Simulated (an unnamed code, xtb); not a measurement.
One start relaxed at several levels (xtb for GFN2-xTB, else the unnamed code in def2-TZVPD; the unnamed code runs restricted): [H6NSi2]− (intended: bonds 6 H–Si, 2 N–Si), torsions set: Si1-N2-Si3-H7 = 90 deg, H4-Si1-N2-Si3 = 90 deg.

```xyz
9

Si    -0.5467     1.2887    -0.6625
N     -0.6420    -0.2635    -0.0631
Si     0.3614    -1.3619     0.6885
H     -0.1335     1.2197    -2.0961
H     -1.8117     2.1024    -0.6799
H      0.4231     2.2596    -0.0529
H      0.4125    -1.3340     2.1912
H      1.7643    -1.0844     0.2626
H      0.1724    -2.8264     0.4123
```
Charge -1, spin multiplicity 1.

Saddle points are followed down their imaginary modes. Bonds are judged by distance (1.2 times the sum of covalent radii, 1.32 for bridging hydrogen, 1.5 where pieces are held stiffly; atoms across a flat four-ring of two O, N, S or halogen bridges, and doubly bridged s-block atoms, are not joined).

```json
[
 {"level": "GFN2-xTB", "first stationary point": "minimum", "lowering from it (kcal/mol)": "0.0", "final structure": "same bonds", "point group": "C2", "N–Si bonds (Å)": "1.666", "Si–H bonds (Å)": "1.492 to 1.503", "lowest mode (cm⁻¹)": "53", "rough cost (core-s, shared machine)": "-"},
 {"level": "PBE", "first stationary point": "minimum", "lowering from it (kcal/mol)": "0.0", "final structure": "same bonds", "point group": "Cs", "N–Si bonds (Å)": "1.662", "Si–H bonds (Å)": "1.522 to 1.532", "lowest mode (cm⁻¹)": "51", "rough cost (core-s, shared machine)": "200"},
 {"level": "PBE0", "first stationary point": "(withheld)", "lowering from it (kcal/mol)": "(withheld)", "final structure": "same bonds", "point group": "Cs", "N–Si bonds (Å)": "(withheld)", "Si–H bonds (Å)": "(withheld)", "lowest mode (cm⁻¹)": "41", "rough cost (core-s, shared machine)": "800"}
]
```

Task: Estimate the withheld PBE0 entries.

Result: 
- PBE0, first stationary point: first-order saddle, 80i cm⁻¹
- PBE0, lowering from it (kcal/mol): 0.4
- PBE0, N–Si bonds (Å): 1.643
- PBE0, Si–H bonds (Å): 1.513 to 1.521
